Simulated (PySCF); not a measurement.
Intended: F6Si2, triplet, at the geometry of the source list (a higher spin typed on purpose: for a closed-shell molecule this is an excited state), HF/3-21G (PySCF).

Input for PySCF:
```python
from pyscf import gto, scf

mol = gto.M(
    atom='''
F     1.904600   -0.277000   -1.236200
Si    1.115600   -0.064700    0.119500
F     1.778100    1.223300    0.758000
F     1.603800   -1.252800    1.044400
Si   -1.115600    0.064700   -0.119500
F    -1.603800    1.252800   -1.044400
F    -1.778100   -1.223300   -0.758000
F    -1.904600    0.277000    1.236200
''',
    basis='3-21g',
    charge=0,
    spin=2,
    verbose=4,
)

mf = scf.RHF(mol)
mf.kernel()
```

The log (banner, timings and long lists left out):

```
PySCF version 2.14.0

[INPUT] verbose = 4
[INPUT] num. atoms = 8
[INPUT] num. electrons = 82
[INPUT] charge = 0
[INPUT] spin (= nelec alpha-beta = 2S) = 2
[INPUT] symmetry False subgroup None
[INPUT] Mole.unit = angstrom
[INPUT] Symbol           X                Y                Z      unit          X                Y                Z       unit  Magmom
[...]
nuclear repulsion = 620.572874465378
number of shells = 44
number of NR pGTOs = 144
number of NR cGTOs = 80
basis = 3-21g
ecp = {}

******** <class 'pyscf.scf.rohf.ROHF'> ********
method = ROHF
initial guess = minao
damping factor = 0
level_shift factor = 0
DIIS = <class 'pyscf.scf.diis.CDIIS'>
diis_start_cycle = 1
diis_space = 8
diis_damp = 0
SCF conv_tol = 1e-09
SCF conv_tol_grad = None
SCF max_cycles = 50
direct_scf = True
direct_scf_tol = 1e-13
num. doubly occ = 40  num. singly occ = 2
Set gradient conv threshold to 3.16228e-05
init E= -1168.7107157432

WARN: HOMO 0.0360685782242498 >= LUMO 0.0360797327603016

cycle= 1 E= -1168.02239793362  delta_E= 0.688  |g|= 0.948  |ddm|=  2.2
[...]
cycle= 2 E= -1168.16159687147  delta_E= -0.139  |g|= 0.597  |ddm|= 1.02
[...]
cycle= 3 E= -1168.22442834002  delta_E= -0.0628  |g|= 0.0543  |ddm|= 0.308
[...]
cycle= 4 E= -1168.22590956392  delta_E= -0.00148  |g|= 0.0187  |ddm|= 0.0552
[...]
cycle= 5 E= -1168.22611179886  delta_E= -0.000202  |g|= 0.00672  |ddm|= 0.0259
[...]
cycle= 6 E= -1168.22613286472  delta_E= -2.11e-05  |g|= 0.00204  |ddm|= 0.00748
[...]
cycle= 7 E= -1168.22613686095  delta_E= -4e-06  |g|= 0.000648  |ddm|= 0.00631
[...]
cycle= 8 E= -1168.22613799893  delta_E= -1.14e-06  |g|= 0.000359  |ddm|= 0.00515
[...]
cycle= 9 E= -1168.22613874768  delta_E= -7.49e-07  |g|= 0.000326  |ddm|= 0.00412
[...]
cycle= 10 E= -1168.22613939571  delta_E= -6.48e-07  |g|= 0.000298  |ddm|= 0.00374
[...]
cycle= 11 E= -1168.22614220295  delta_E= -2.81e-06  |g|= 0.00023  |ddm|= 0.0187
[...]
cycle= 12 E= -1168.22614594255  delta_E= -3.74e-06  |g|= 0.000105  |ddm|= 0.0424
[...]
cycle= 13 E= -1168.22614634547  delta_E= -4.03e-07  |g|= 6.93e-05  |ddm|= 0.0109
[...]
cycle= 14 E= -1168.22614648499  delta_E= -1.4e-07  |g|= 6.02e-05  |ddm|= 0.00512
[...]
cycle= 15 E= -1168.22614654984  delta_E= -6.48e-08  |g|= 5.91e-05  |ddm|= 0.00156
[...]
cycle= 16 E= -1168.22614665366  delta_E= -1.04e-07  |g|= 5.87e-05  |ddm|= 0.00225
[...]
cycle= 17 E= -1168.22614692948  delta_E= -2.76e-07  |g|= 5.76e-05  |ddm|= 0.00606
[...]
cycle= 18 E= -1168.22614836057  delta_E= -1.43e-06  |g|= 5.93e-05  |ddm|= 0.0338
[...]
cycle= 19 E= -1168.22614847942  delta_E= -1.19e-07  |g|= 5.72e-05  |ddm|= 0.00305
[...]
cycle= 20 E= -1168.22614958613  delta_E= -1.11e-06  |g|= 8.25e-05  |ddm|= 0.0309
[...]
cycle= 21 E= -1168.22614973712  delta_E= -1.51e-07  |g|= 4.37e-05  |ddm|= 0.0047
[...]
cycle= 22 E= -1168.22615180417  delta_E= -2.07e-06  |g|= 0.00063  |ddm|= 0.117
[...]
cycle= 23 E= -1168.22615147456  delta_E= 3.3e-07  |g|= 0.000201  |ddm|= 0.0456
[...]
cycle= 24 E= -1168.2261515557  delta_E= -8.11e-08  |g|= 0.000178  |ddm|= 0.0046
[...]
cycle= 25 E= -1168.22615162181  delta_E= -6.61e-08  |g|= 0.000102  |ddm|= 0.00257
[...]
cycle= 26 E= -1168.226152099  delta_E= -4.77e-07  |g|= 0.000245  |ddm|= 0.0438
[...]
cycle= 27 E= -1168.22615223961  delta_E= -1.41e-07  |g|= 1.16e-05  |ddm|= 0.0135
[...]
cycle= 28 E= -1168.22615226705  delta_E= -2.74e-08  |g|= 5.74e-06  |ddm|= 0.00829
[...]
cycle= 29 E= -1168.2261522748  delta_E= -7.76e-09  |g|= 6.15e-05  |ddm|= 0.0112
[...]
cycle= 30 E= -1168.22615227473  delta_E= 7.32e-11  |g|= 2.25e-05  |ddm|= 0.00629
[...]
Extra cycle  E= -1168.22615227505  delta_E= -3.24e-10  |g|= 1.39e-05  |ddm|= 6.19e-05
converged SCF energy = -1168.22615227505
```

Task: Diagnose this run.

Result: A restricted method was typed for an open shell. The run ends without an error, but with the result of another method (restricted open-shell): -1168.22615 Eh against -1168.22969 Eh for the correct input (2.22 kcal/mol). Signs: <S^2> 2.00 in place of 2.01. Mend: use the unrestricted one.
```diff
-mf = scf.RHF(mol)
+mf = scf.UHF(mol)
 mf.kernel()
```
